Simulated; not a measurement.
Reactions of C2H9BSn (`B[CH2][SnH2][CH3]`).

Computed with an electronic-structure code on PBE0-D4/def2-TZVP structures; ΔE is electronic, products minus reactants. CBS: MP2 limit from def2 TZ/QZ plus the TZ coupled-cluster correction, frozen cores. This one scheme is used for every species, atoms too. Functionals use def2-TZVPP. Open shells (•) are unrestricted, without spin–orbit coupling. Spin–orbit coupling would lower the free atoms: a little for B, C; strongly for Sn. def2 core potentials past Kr. Bonds to Sn are less sure, by a few kJ/mol each and by 10 to 20 or more in all where they break to atoms, as the def2 sets lack core-valence functions. One conformer a species, not always the lowest.

```
                                                                   reaction  r2SCAN-D4 (eV)  PBE0-D4 (eV)  CCSD(T)/CBS(def2) (eV)
                               `B[CH2][SnH2][CH3]` → B• + 2 C• + 9 H• + Sn•           45.24         45.13                   45.28
        `B[CH2][SnH2][CH3]` + `C[SiH2]F` → `BC[SiH2]F` + `[CH3][SnH2][CH3]`            0.24          0.23                    0.24
            `B[CH2][SnH2][CH3]` + `N=CCl` → `B/N=C\Cl` + `[CH3][SnH2][CH3]`           -0.96         -0.91                   -0.80
`B[CH2][SnH2][CH3]` + `N=C([SiH3])S` → `BSC(=N)[SiH3]` + `[CH3][SnH2][CH3]`           -0.62         -0.63                   -0.62
          `B[CH2][SnH2][CH3]` + `C[SiH3]` → `[CH3][SnH2][CH2][SiH3]` + `BC`            0.32          0.30                    0.29
                            `B[CH2][SnH2][CH3]` + H₂ → `B[CH2][SnH3]` + CH₄           -0.43         -0.45                   -0.35
                    `B[CH2][SnH2][CH3]` + `C=N` → `C=[N][SnH2][CH3]` + `BC`            0.20          0.24                    0.25
                    `B[CH2][SnH2][CH3]` + `C#N` → `[CH3][SnH2][C]#N` + `BC`           -0.20         -0.19                   -0.16
                        `B[CH2][SnH2][CH3]` + H–F → `[CH3][SnH2][F]` + `BC`           -0.57         -0.44                   -0.40
    `B[CH2][SnH2][CH3]` + `N[SiH]1CN1` → `BN[SiH]1CN1` + `[CH3][SnH2][CH3]`           -1.02         -1.02                   -1.02
```

Largest T1 diagnostic: 0.015, for `BSC(=N)[SiH3]`.

Wall-clock times of runs on species here (2 to 14 atoms): PBE0-D4/def2-TZVPP single point (22 runs), 0.05 to 3.3 s each on 2 to 4 threads, plus one NVIDIA H100 GPU for one of the runs; r2SCAN-D4/def2-TZVPP single point (22 runs), 0.2 to 5.5 s each on 2 to 4 threads, plus one NVIDIA H100 GPU for one of the runs; CCSD(T)/def2-TZVPP single point (22 runs), 0.1 s to 4.3 min each on 2 to 4 threads, plus one NVIDIA H100 GPU for 2 of the runs; PBE0-D4/def2-TZVP vibrational analysis (17 runs), 0.15 s to 2.5 min each on 2 to 4 threads. They ran on various AMD EPYC, Arm Neoverse and Intel Xeon processors (where recorded). Some hosts and some GPUs were shared, and the program was a development build.
